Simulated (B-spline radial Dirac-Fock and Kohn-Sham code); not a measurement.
Level of theory: relaxed Dirac-Fock hole states (ΔSCF) with Breit and QED corrections and a finite nucleus; a B-spline atomic structure program. The model has no electron correlation.

Q: An atom or ion in its tabulated ground configuration has these computed binding energies (the last is its least bound level). Which is it?

```
level  binding energy (eV)
    K             145430.4
   L2              30143.5
   L3              24361.8
   M4               8134.9
   M5               7864.4
   N2               4728.8
 N4,5               3932.6
```

A: Fm⁶⁰⁺: Z = 100 with 40 electrons, [Kr] 4d4. The hydrogen-like estimate √(E/Ry) = 103.4 for the K level lies 3.4 above Z (screening lowers it, relativity raises it); the outermost level, at 3932.6 eV, fixes the charge.
